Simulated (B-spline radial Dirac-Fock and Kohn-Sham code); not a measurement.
Level of theory: Dirac-Fock energy differences between relaxed states, corrected for Breit and QED terms; a radial finite-basis atomic code. No correlation.

Question: Identify the element and charge state from the binding energies below (tabulated ground configuration; the least bound level is included).

```tsv
level	binding energy (eV)
L2	10745.2
L3	9566.8
M2	2375.0
M3	2119.1
M5	1668.4
N1	548.9
O4,5	5.44
```

Answer: Hf: Z = 72 with 72 electrons, [Xe] 4f14 5d2 6s2.

Question: An atom or ion in its tabulated ground configuration has these computed binding energies (the last is its least bound level). Which is it?

```csv
level,binding energy (eV)
K,176978.0
L1,43973.3
"L2,3",37757.3
```

Answer: Sg⁹⁷⁺: Z = 106 with 9 electrons, [He] 2s2 2p5. The hydrogen-like estimate √(E/Ry) = 114.1 for the K level lies 8.1 above Z (screening lowers it, relativity raises it); the outermost level, at 37757.3 eV, fixes the charge.

Question: Identify the element and charge state from the binding energies below (tabulated ground configuration; the least bound level is included).

```csv
level,binding energy (eV)
K,2972.9
L1,590.9
"L2,3",564.0
```

Answer: S¹¹⁺: Z = 16 with 5 electrons, [He] 2s2 2p1. The hydrogen-like estimate √(E/Ry) = 14.8 for the K level lies 1.2 below Z; the outermost level, at 564.0 eV, fixes the charge.

Question: Identify the element and charge state from the binding energies below (tabulated ground configuration; the least bound level is included).

```tsv
level	binding energy (eV)
1s	4500.0
2s	510.5
3s	66.90
3p1/2	39.77
3p3/2	39.27
3d	7.27
4s	5.52
```

Answer: Sc: Z = 21 with 21 electrons, [Ar] 3d1 4s2. The hydrogen-like estimate √(E/Ry) = 18.2 for the K level lies 2.8 below Z; the outermost level, at 5.52 eV, fixes the charge.
